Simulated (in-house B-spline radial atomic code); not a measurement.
Inner levels of dubnium as electrons are removed. A shift is the extra binding of the orbital against the neutral atom ([Rn] 5f14 6d3 7s2). The density at the nucleus is averaged over the nuclear charge. Computed with a radial B-spline atomic code at the basis-set limit: Dirac-Hartree-Fock, average of the configuration, finite nuclei.

For ions that NIST doesn't list, the configuration is carried over from the isoelectronic series.

```
  ion           configuration  shift of 5p3/2 (eV)  shift of 1s1/2 (eV)  shift of 2p3/2 (eV)  radius of 5p3/2 (bohr)  radius of 1s1/2 (bohr)  radius of 2p3/2 (bohr)  Σ<r²> (bohr²)  change of density at nucleus (bohr⁻³)
Db30+           [Xe] 4f14 5d7               765.29               870.55               871.43                 0.57057                 0.01106                0.048118         8.6401                                -4115.3
Db31+           [Xe] 4f14 5d6               802.42                  921               921.59                 0.56773                 0.01106                0.048116         8.1684                                -3098.7
Db32+           [Xe] 4f14 5d5               839.91               972.22                972.5                 0.56491                 0.01106                0.048115         7.7087                                -2054.2
Db33+           [Xe] 4f14 5d4               877.75              1024.22              1024.16                 0.56211                 0.01106                0.048113         7.2607                                 -981.5
Db34+           [Xe] 4f14 5d3               915.95              1076.98              1076.57                 0.55935                 0.01106                0.048111         6.8237                                  119.1
Db35+           [Xe] 4f14 5d2               954.49              1130.52              1129.73                 0.55661                 0.01106                 0.04811         6.3975                                 1247.4
Db36+           [Xe] 4f14 5d1               993.38              1184.82              1183.63                  0.5539                 0.01106                0.048108         5.9816                                 2403.7
Db37+               [Xe] 4f14              1032.61              1239.89              1238.27                 0.55121                 0.01106                0.048106         5.5756                                   3588
Db38+  [Kr] 4d10 4f14 5s2 5p5              1074.76              1302.33              1296.91                 0.54786                 0.01106                0.048103         5.2281                                 3463.2
Db39+  [Kr] 4d10 4f14 5s2 5p4              1117.23              1365.52              1356.19                 0.54495                 0.01106                0.048101         4.8873                                 3325.1
```

Run times: 11 timed runs behind this took 1.1 to 2.5 s of wall time each (median 1.3 s), on one thread (processor not recorded).
